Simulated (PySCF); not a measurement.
Compound: trimethyl phosphate, C3H9O4P.
Numbering: `[CH3:1][O:2][P:3](=[O:4])([O:5][CH3:6])[O:7][CH3:8]` (hydrogens: H9, H10, H11 on C1; H12, H13, H14 on C6; H15, H16, H17 on C8)

Method: PySCF, PBE0-D3(BJ)/def2-SVP geometry optimisation, gas phase; density fitting, grid level 1; the optimiser is geomeTRIC in internal coordinates, started from a GFN2-xTB structure with every atom displaced at random (about 0.01 Å).

Step 0: E = -20708.9633 eV
```
atom  x, y, z in Å  |  force x, y, z in eV/Å
C1      2.3395   -1.1484    0.0611   -1.582   1.616   0.330
O2      1.0031   -1.0422   -0.4817    0.407  -0.144   0.082
P3     -0.0186    0.0016    0.1771    1.347  -0.062  -0.110
O4      0.0942    0.1028    1.6436   -0.310   0.033   0.508
O5     -1.4082   -0.4425   -0.4321   -0.373   0.074  -0.084
C6     -2.1329   -1.4454    0.2538   -0.806   0.079  -0.117
O7      0.3259    1.3482   -0.6083   -0.142   0.222  -0.192
C8     -0.1845    2.5659   -0.0835   -0.540  -0.481   0.115
H9      2.9626   -0.3701   -0.3877    0.280  -0.010  -0.206
H10     2.2929   -0.9642    1.1462    0.099  -0.183  -0.007
H11     2.6805   -2.1261   -0.1576    0.594  -1.281  -0.314
H12    -1.7995   -2.4340   -0.0775   -0.047  -0.220  -0.098
H13    -3.2104   -1.2927    0.0076    0.555  -0.201   0.137
H14    -1.9883   -1.3667    1.3403    0.000   0.068   0.055
H15    -0.2059    2.5116    1.0126    0.094   0.142   0.121
H16     0.4486    3.3777   -0.4189    0.356   0.340  -0.152
H17    -1.2154    2.7361   -0.4385    0.068   0.007  -0.069
```

**Question.** Estimate the geometry and energy of step 1. (The exact step hangs on the optimiser's Hessian estimate; all steps are aligned on step 0, rigid shifts and turns removed.)

**Answer.** E = -20709.0580 eV, largest force 0.536 eV/Å
```
atom  x, y, z in Å  |  force x, y, z in eV/Å
C1      2.3496   -1.1370    0.0248    0.168  -0.478  -0.173
O2      1.0089   -1.0450   -0.4227    0.089  -0.029  -0.016
P3      0.0161    0.0013    0.2603   -0.356   0.032  -0.126
O4      0.0696    0.1029    1.7344    0.023  -0.030   0.021
O5     -1.3936   -0.4360   -0.3722    0.085   0.065   0.123
C6     -2.1733   -1.4460    0.2511    0.218  -0.008  -0.064
O7      0.3309    1.3482   -0.5458    0.040  -0.050   0.028
C8     -0.2009    2.5760   -0.0772    0.085   0.095  -0.053
H9      2.9818   -0.3936   -0.4837   -0.010   0.032  -0.024
H10     2.4152   -0.9932    1.1109   -0.023   0.033   0.114
H11     2.7102   -2.1556   -0.2294   -0.101   0.377   0.084
H12    -1.7662   -2.4445    0.0143   -0.034   0.056   0.035
H13    -3.1861   -1.3677   -0.1618   -0.053   0.005   0.052
H14    -2.1879   -1.3075    1.3440   -0.047  -0.011  -0.040
H15    -0.2336    2.5944    1.0219    0.002  -0.007   0.038
H16     0.4569    3.3821   -0.4362   -0.055  -0.073   0.018
H17    -1.2143    2.7330   -0.4764   -0.031  -0.011  -0.016
```

The energy changes by -0.0946 eV. The first-order estimate −F·Δx gives -0.2465 eV and the mean of the old and new forces, exact on a quadratic surface, -0.1006 eV. The step makes an angle of 80° with the force vector and moves no atom by more than 0.208 Å.

The cost below is that of the whole optimisation. Time: 95 s wall; peak memory 0.64 GiB. Hardware: Arm Neoverse V1, one thread, no GPU, shared host with 32 logical CPUs at a one-minute load of 9.5.
